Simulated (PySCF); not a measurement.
```xyz
7

S     -1.3326    -1.7337    -0.3270
Ga     0.0000     0.0000     0.0001
S      2.0272     0.0180    -0.8823
S     -0.6946     1.7155     1.2096
H     -0.4378    -2.4016    -1.0760
H      2.3383     1.2264    -0.3818
H     -1.9006     1.1752     1.4573
```

Charge 0, multiplicity 1.

Problem. Give the Mulliken and meta-Löwdin atomic charges from ωB97X-D3(BJ)/def2-TZVP // B3LYP-D3(BJ)/def2-TZVP (PySCF).

Solution. 
```
atom  Mulliken (e)  meta-Löwdin (e)
----  ------------  ---------------
S1           -0.31            -0.27
Ga2           0.45             0.50
S3           -0.31            -0.27
S4           -0.31            -0.27
H5            0.17             0.11
H6            0.17             0.11
H7            0.17             0.11
```
